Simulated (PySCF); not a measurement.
An unknown is described by computed data only.

Formula: C4H8F2O2.

| Quantity | Value |
| --- | --- |
| 13C NMR | chemical shifts (computed TMS as zero) by class: 117.8 (1 C), 90.5 (1 C), 64.8 (1 C), 17.0 (1 C) ppm [GIAO B97-2/pcSseg-1] |
| Rotational structure | rotational constants A, B, C: 4.208, 0.980, 0.889 GHz [PBE0-D3(BJ)/def2-SVP] |
| XPS | C1s 291.1, C1s 292.5, C1s 294.2, C1s 297.2, O1s 539.0, O1s 539.5, F1s 693.6 (×2) eV [ΔSCF SCAN, pcX-2 on the ionised atom, pcseg-1 elsewhere, spin-free X2C] |
| UV, first state | lowest singlet excitation: 8.07 eV (154 nm, f = 0.009) [TDDFT CAM-B3LYP/def2-SVPD] |
| UV, strongest line | among the 10 lowest singlet transitions: S3 at 8.80 eV (141 nm, f = 0.051) [TDDFT CAM-B3LYP/def2-SVPD] |
| Triplet | lowest triplet excitation (Tamm–Dancoff): 7.88 eV [TDA CAM-B3LYP/def2-SVPD] |

Gas-phase values; electronic properties from PySCF, density fitting. Levels stand in brackets. The structure is a single PBE0-D3(BJ)/def2-SVP conformer in the gas phase; no vibrational or solvent corrections. NMR classes are plain means over equivalent atoms (diastereotopic ones count apart unless rotation or inversion swaps them), as if these changed places fast.

Question: Give a SMILES that accounts for the data.

Answer: Numbering: `[CH3:1][CH2:2][O:3][CH2:4][O:5][CH:6]([F:7])[F:8]`. Its formula, C4H8F2O2, gives 0 degrees of unsaturation, so no ring and no π bond. 4 carbons fall into 4 classes; from least to most shielded: CHF2 carbon [C6] (117.8 ppm), sp3 carbon bearing two oxygens [C4] (90.5 ppm), sp3 carbon bound to oxygen [C2] (64.8 ppm), methyl carbon [C1] (17.0 ppm). The core levels belong to: C1s 291.1 eV, methyl carbon [C1]; C1s 292.5 eV, sp3 carbon bound to oxygen [C2]; C1s 294.2 eV, sp3 carbon bearing two oxygens [C4]; C1s 297.2 eV, CHF2 carbon [C6]; O1s 539.0 eV, ether oxygen [O3]; O1s 539.5 eV, ether oxygen [O5]; F1s 693.6 eV, fluorine of a CF2 group [F7/F8]. One atom of each topological class was ionised and stands for its class. The optimised geometry has point group C1 and is an asymmetric top. Structure: `CCOCOC(F)F`. Computed isomers that give other values at the same levels: `COC(OC)C(F)F` (13C chemical shifts (computed TMS as zero) by class: 117.2 (1 C), 103.4 (1 C), 56.2 (2 C) ppm); `CO[C@@H](F)COCF` (13C chemical shifts (computed TMS as zero) by class: 113.3 (1 C), 103.2 (1 C), 67.6 (1 C), 56.0 (1 C) ppm); `CC(OCF)OCF` (13C chemical shifts (computed TMS as zero) by class: 100.4 (2 C), 98.0 (1 C), 24.0 (1 C) ppm). The assignments are read from this structure; whether some other isomer fits the data as well wasn't checked.

The values belong to the conformer `[CH3:1][CH2:2][O:3][CH2:4][O:5][CH:6]([F:7])[F:8]`: C1–C2–O3–C4 180°, C2–O3–C4–O5 -69°, O3–C4–O5–C6 -71°, C4–O5–C6–F7 164°.

Timing: 7 timed runs behind this (inputs of 16 atoms) took 17 s to 5.3 min of wall time each (median 36 s), on one thread of various Arm Neoverse processors. Among them: B97-2/pcSseg-1 NMR shielding (4 runs), 17 to 36 s each; PBE0-D3(BJ)/def2-SVP geometry optimisation, 2.6 min; TDDFT CAM-B3LYP/def2-SVPD, 5.3 min. The times give a sense of scale, and aren't a controlled comparison. The hosts were shared, so the times are rough.
